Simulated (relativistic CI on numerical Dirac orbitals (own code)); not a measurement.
Radial Dirac CI calculation of Ds3+.

Command:

```sh
python run_levels.py task.json out
```

Input:

```
atom Ds  Z=110  charge=3  electrons=107
nucleus A=282  rms_radius_fm=6.0522
hamiltonian dirac-coulomb  breit=off  qed=on  c_scale=1
orbitals kli  potential=per-configuration
slater_scale 1
correlation none
mixing on
grid step=0.0125 r_max=98.4
scf mixing=0.4 start=green max_iterations=150 tolerance=2e-08 node_fill=0.05
configurations
  [Rn] 5f14 6d5 7s2
  [Rn] 5f14 6d6 7s
  [Rn] 5f14 6d7
  [Rn] 5f14 6d6 7p
  [Rn] 5f14 6d6 8s
end
```

Output:

```
SCF 1: [Rn] 5f14 6d5 7s2
 iter      energy (Ha)   residual   last orbital (Ha)
    1    -44947.957643   3.55e+00     -2.60145
    2    -45024.960088   1.57e+00     -1.72150
    3    -45032.972017   5.11e-01     -1.47902
    4    -45033.959120   1.69e-01     -1.49309
    5    -45034.019874   2.79e-02     -1.46467
    6    -45034.017941   1.74e-02     -1.45843
    7    -45034.021785   5.10e-03     -1.46088
    8    -45034.023370   1.02e-03     -1.46228
    9    -45034.023232   2.77e-04     -1.46201
   10    -45034.023172   5.39e-06     -1.46193
   11    -45034.023172   6.30e-07     -1.46193
   12    -45034.023172   1.58e-07     -1.46193
   13    -45034.023172   1.77e-09     -1.46193
SCF 2: [Rn] 5f14 6d6 7s
 iter      energy (Ha)   residual   last orbital (Ha)
    1    -44946.675249   3.56e+00     -2.60145
    2    -45025.067210   1.56e+00     -1.70564
    3    -45033.048814   5.14e-01     -1.46095
    4    -45034.048538   1.71e-01     -1.47533
    5    -45034.115092   2.45e-02     -1.44495
    6    -45034.114367   1.88e-02     -1.44035
    7    -45034.118616   4.86e-03     -1.44303
    8    -45034.120101   1.17e-03     -1.44441
    9    -45034.119931   2.72e-04     -1.44412
   10    -45034.119879   4.21e-06     -1.44403
   11    -45034.119879   3.72e-07     -1.44403
   12    -45034.119879   1.80e-07     -1.44403
   13    -45034.119879   2.01e-09     -1.44403
SCF 3: [Rn] 5f14 6d7
 iter      energy (Ha)   residual   last orbital (Ha)
    1    -44945.305247   3.56e+00     -3.54464
    2    -45025.095219   1.56e+00     -1.90659
    3    -45033.079761   5.15e-01     -1.49183
    4    -45034.080599   1.84e-01     -1.52143
    5    -45034.163275   3.42e-02     -1.47093
    6    -45034.162109   1.79e-02     -1.45892
    7    -45034.165877   4.94e-03     -1.46330
    8    -45034.167321   1.38e-03     -1.46590
    9    -45034.167132   2.99e-04     -1.46536
   10    -45034.167074   7.24e-06     -1.46522
   11    -45034.167075   5.13e-07     -1.46523
   12    -45034.167075   3.08e-08     -1.46523
   13    -45034.167075   1.01e-09     -1.46523
SCF 4: [Rn] 5f14 6d6 7p
 iter      energy (Ha)   residual   last orbital (Ha)
    1    -44946.671880   3.55e+00     -1.57800
    2    -45024.629548   1.57e+00     -1.08205
    3    -45032.615257   5.14e-01     -0.95097
    4    -45033.602955   1.78e-01     -0.94944
    5    -45033.673652   3.51e-02     -0.93504
    6    -45033.673083   1.57e-02     -0.93015
    7    -45033.676600   2.88e-03     -0.93133
    8    -45033.677461   8.70e-04     -0.93162
    9    -45033.677352   1.27e-04     -0.93146
   10    -45033.677327   2.46e-06     -0.93145
   11    -45033.677327   1.76e-06     -0.93145
   12    -45033.677327   1.36e-07     -0.93145
   13    -45033.677327   1.84e-09     -0.93145
SCF 5: [Rn] 5f14 6d6 8s
 iter      energy (Ha)   residual   last orbital (Ha)
    1    -44947.148189   3.55e+00     -0.92503
    2    -45024.288380   1.57e+00     -0.73438
    3    -45032.294144   5.12e-01     -0.67431
    4    -45033.283679   1.67e-01     -0.66939
    5    -45033.345527   2.65e-02     -0.66336
    6    -45033.346270   1.25e-02     -0.66130
    7    -45033.349280   1.98e-03     -0.66166
    8    -45033.349823   2.68e-04     -0.66174
    9    -45033.349818   4.58e-05     -0.66172
   10    -45033.349811   1.21e-05     -0.66172
   11    -45033.349809   6.05e-07     -0.66172
   12    -45033.349809   3.47e-08     -0.66172
   13    -45033.349809   1.50e-09     -0.66172
orbital energies (Ha): 5f5/2 -3.6084  5f7/2 -3.4140  6s -5.7686  6p1/2 -4.4636  6p3/2 -3.0915  6d3/2 -1.6024  6d5/2 -1.4862  7s -1.4619
configuration averages (Ha): Dirac-Coulomb, Breit, QED
  6d5 7s2                     -45034.023172    0.000000   53.211977
  6d6 7s                      -45034.119879    0.000000   53.209048
  6d7                         -45034.167075    0.000000   53.206244
  6d6 7p                      -45033.677327    0.000000   53.206917
  6d6 8s                      -45033.349809    0.000000   53.207175
levels: no., configuration, term, J, E (cm-1), weight
   1 6d6 7s                 6D   9/2              0.0  0.60
   2 6d6 7s                 4P   5/2           3530.9  0.34
   3 6d7                    2P   3/2           8051.1  0.17
   4 6d7                    4F   9/2           9099.5  0.59
   5 6d6 7s                 6D   7/2          10787.7  0.66
   6 6d6 7s                 6D   5/2          13695.4  0.26
   7 6d6 7s                 6D   1/2          16340.7  0.53
   8 6d6 7s                 6D   3/2          16493.7  0.28
   9 6d6 7s                 6D   7/2          21133.8  0.20
  10 6d7                    4F   7/2          22520.8  0.57
  11 6d6 7s                 6D   3/2          22899.0  0.31
  12 6d6 7s                 6D   5/2          24018.1  0.25
  13 6d6 7s                 4G   9/2          24657.7  0.21
  14 6d7                    4P   1/2          26091.2  0.35
lowest total energy -44981.172294 Ha
end: converged
```

Against the reference input this run has: Breit term off. The reference run ends at -44907.041927 Ha with Breit and QED terms.

With so few configurations and no correlation the model can put configurations in the wrong order.
